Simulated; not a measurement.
The numbers below are computed, except where a source is named.
Coulomb parameter of the 5f shell of the berkelium ion Bk+ in the model configuration [Rn] 5f7 6d2 7s1, as a second difference U = [E(n + 0.25) + E(n - 0.25) - 2 E(n)] / (0.25)^2 with all orbitals relaxed. "Bare": the charge of the atom changes with n. "Screened": the 6d shell takes up the change at fixed total charge, which measures U(5f,5f) + U(6d,6d) - 2 U(5f,6d). Level of theory: scalar-relativistic Kohn-Sham, SCAN, spin-unpolarised, spherical densities, finite nucleus; meta-GGA in the generalised Kohn-Sham scheme; Fermi nuclear charge, rms radius 5.82 fm (estimated from 0.836 A^(1/3) + 0.57 fm) (a radial shooting solver on a logarithmic mesh with Libxc functionals).

[
 {"case": "start", "configuration": "[Rn] 5f7 6d2 7s1", "E - E(n) (eV)": "0.000"},
 {"case": "bare +0.25", "configuration": "[Rn] 5f7.25 6d2 7s1", "E - E(n) (eV)": "-4.150"},
 {"case": "bare -0.25", "configuration": "[Rn] 5f6.75 6d2 7s1", "E - E(n) (eV)": "4.954"},
 {"case": "screened +0.25", "configuration": "[Rn] 5f7.25 6d1.75 7s1", "E - E(n) (eV)": "-2.201"},
 {"case": "screened -0.25", "configuration": "[Rn] 5f6.75 6d2.25 7s1", "E - E(n) (eV)": "2.390"}
]

U(bare) = 12.861 eV, U(screened by 6d) = 3.027 eV, against the Slater integral F0(5f,5f) = 21.782 eV with frozen orbitals.

Run times: 5 timed runs behind this took 0.17 to 0.18 s of wall time each (median 0.17 s), on one thread (processor not recorded).
